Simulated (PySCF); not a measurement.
A calculated (r2SCAN, PySCF 2.14, ANO-RCC-VTZP, scalar relativity by spin-free X2C-1e) atom or ion has these occupied shells.

```csv
shell,electrons,orbital energy (eV),"rms radius, mean of both spins (bohr)"
1s α,1,-128203.7,0.0143
1s β,1,-128203.7,0.0143
2s α,1,-24419.0,0.0580
2s β,1,-24419.0,0.0580
2p α,3,-20176.5,0.0552
2p β,3,-20176.5,0.0552
3s α,1,-6288.7,0.148
3s β,1,-6287.5,0.148
3p α,3,-5113.0,0.154
3p β,3,-5111.8,0.154
3d α,5,-4073.6,0.142
3d β,5,-4072.6,0.142
4s α,1,-1671.5,0.318
4s β,1,-1670.9,0.318
4p α,3,-1283.9,0.343
4p β,3,-1283.5,0.343
4d α,5,-890.95,0.359
4d β,5,-890.46,0.359
4f α,7,-496.30,0.354
4f β,7,-495.30,0.354
5s α,1,-401.20,0.652
5s β,1,-397.78,0.652
5p α,3,-279.09,0.732
5p β,3,-274.38,0.732
5d α,5,-148.77,0.860
5d β,5,-142.93,0.860
6s α,1,-82.384,1.43
6s β,1,-77.670,1.43
6p α,3,-51.812,1.75
6p β,3,-48.608,1.75
5f α,7,-32.408,1.30
```

(1) Name the element and its charge.

## Answers

(1) Cm³⁺ (curium, charge +3), in [Rn] 5f7, high-spin 8S determinant.

Time and hardware: the PySCF run behind this took 8.8 s of wall time on 2 threads of Arm Neoverse V1. The host was shared with other jobs, which can slow a run. Work shared with other runs, such as the integrals, isn't counted.
